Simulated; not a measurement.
Polarisability of the curium ion Cm+, [Rn] 5f7 7s2, at imaginary frequency. Method: scalar-relativistic Kohn-Sham, LDA (Slater exchange, VWN5 correlation), spin-unpolarised, spherical densities, finite nucleus; Fermi nuclear charge, rms radius 5.8153 fm; computed with a radial shooting solver on a logarithmic mesh with Libxc functionals. Response by self-consistent Sternheimer equations with the Hartree and adiabatic LDA kernel, the relativistic mass of each level held fixed and spin-orbit coupling left out.

w (hartree)  alpha1(iw) (bohr^3)
0.00266                    62.62
0.0143                     62.36
0.0360                     60.94
0.0697                     56.80
0.118                      48.68
0.186                      37.49
0.280                      26.30
0.413                      17.56
0.605                      11.62
0.892                      7.657
1.35                       4.865
2.12                       2.821
3.59                       1.398
6.94                      0.5249
17.5                      0.1167

Static values: alpha1 = 62.63 bohr^3 (9.281 angstrom^3; uncoupled 115.7). C6 = 740.4, triple-dipole C9 = 32040 atomic units. One-pole (London) frequency 4 C6 / (3 alpha1^2) = 0.252 hartree, against 0.395 for minus the highest occupied eigenvalue.

Time and hardware: the calculation behind this took 1.3 s on one thread (processor not recorded).
